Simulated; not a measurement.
Species: neutral roentgenium. Configuration: [Rn] 5f14 6d10 7s1 (a chosen configuration; the ground configuration is not known).

All-electron calculation, Dirac Kohn-Sham, PBE, spin-unpolarised, spherical densities, point nucleus. Program: a radial shooting solver on a logarithmic mesh with Libxc functionals.

Energy parts (eV):
part                       energy
total                 -1261153.57
kinetic                1824330.80
electron-nucleus      -3517258.50
Hartree                 450638.85
exchange-correlation    -18864.72

Orbitals (lengths in bohr, moments of r in powers of bohr; <r^-3> diverges for s and p1/2; r(90%) holds 90 % of the orbital's charge):
\begin{tabular}{lrrrrrrr}
orbital & occ. & eigenvalue (eV) & <1/r> & <r^-3> & r(90%) & <r^4> & small-component weight \\ \hline
1s1/2 & 2 & -188161.9 & 187.5 & - & 0.0189 & 6.451e-08 & 2.04e-01 \\
2s1/2 & 2 & -38063.13 & 49.94 & - & 0.0658 & 7.801e-06 & 5.02e-02 \\
2p1/2 & 2 & -36842.56 & 49.51 & - & 0.0558 & 4.151e-06 & 5.03e-02 \\
2p3/2 & 4 & -26486.28 & 28.44 & 71530 & 0.0735 & 0.00001223 & 3.81e-02 \\
3s1/2 & 2 & -10155.11 & 17.40 & - & 0.161 & 0.0002824 & 1.76e-02 \\
3p1/2 & 2 & -9617.302 & 17.19 & - & 0.154 & 0.0002310 & 1.75e-02 \\
3p3/2 & 4 & -7117.387 & 11.57 & 19350 & 0.186 & 0.0005031 & 1.39e-02 \\
3d3/2 & 4 & -6364.722 & 11.47 & 3504 & 0.165 & 0.0003032 & 1.38e-02 \\
3d5/2 & 6 & -5935.541 & 10.64 & 2350 & 0.173 & 0.0003691 & 1.30e-02 \\
4s1/2 & 2 & -2877.308 & 7.361 & - & 0.333 & 0.005331 & 6.82e-03 \\
4p1/2 & 2 & -2625.978 & 7.208 & - & 0.332 & 0.005202 & 6.70e-03 \\
4p3/2 & 4 & -1916.713 & 5.302 & 5649 & 0.392 & 0.01016 & 5.30e-03 \\
4d3/2 & 4 & -1551.929 & 5.134 & 998.7 & 0.388 & 0.009661 & 5.07e-03 \\
4d5/2 & 6 & -1437.065 & 4.836 & 645.7 & 0.404 & 0.01135 & 4.78e-03 \\
4f5/2 & 6 & -958.0367 & 4.621 & 175.1 & 0.387 & 0.009374 & 4.43e-03 \\
4f7/2 & 8 & -924.3922 & 4.510 & 158.8 & 0.394 & 0.01010 & 4.31e-03 \\
5s1/2 & 2 & -733.4023 & 3.379 & - & 0.648 & 0.07820 & 2.56e-03 \\
5p1/2 & 2 & -624.1638 & 3.250 & - & 0.666 & 0.08669 & 2.44e-03 \\
5p3/2 & 4 & -423.0561 & 2.513 & 1593 & 0.786 & 0.1688 & 1.87e-03 \\
5d3/2 & 4 & -271.3978 & 2.308 & 253.3 & 0.849 & 0.2267 & 1.63e-03 \\
5d5/2 & 6 & -242.9815 & 2.185 & 160.2 & 0.886 & 0.2693 & 1.52e-03 \\
5f5/2 & 6 & -65.3689 & 1.800 & 31.39 & 1.09 & 0.6332 & 1.08e-03 \\
5f7/2 & 8 & -59.5535 & 1.753 & 27.90 & 1.12 & 0.7036 & 1.04e-03 \\
6s1/2 & 2 & -126.2663 & 1.484 & - & 1.34 & 1.424 & 7.44e-04 \\
6p1/2 & 2 & -88.2853 & 1.359 & - & 1.45 & 1.975 & 6.41e-04 \\
6p3/2 & 4 & -48.0876 & 1.036 & 293.2 & 1.82 & 4.809 & 4.21e-04 \\
6d3/2 & 4 & -8.1347 & 0.7429 & 25.93 & 2.71 & 25.00 & 2.18e-04 \\
6d5/2 & 6 & -5.4171 & 0.6738 & 14.45 & 3.04 & 40.90 & 1.80e-04 \\
7s1/2 & 1 & -8.5536 & 0.5027 & - & 3.78 & 89.81 & 9.70e-05 \\
7p1/2 & 0 & -2.3647 & 0.3620 & - & 5.56 & 424.5 & 4.68e-05 \\
\end{tabular}

The highest occupied level is 6d5/2 at -5.417 eV. The density falls to 0.001 e/bohr^3 at r = 4.37 bohr. Summed over all electrons, <r^2> = 78.82 bohr^2, which gives a Langevin (diamagnetic) susceptibility term of -62.4 x 10^-6 cm^3/mol.

Time and hardware: the run behind this took 0.32 s of wall time on one thread of Intel Xeon Platinum 8488C. The host was shared with other jobs.
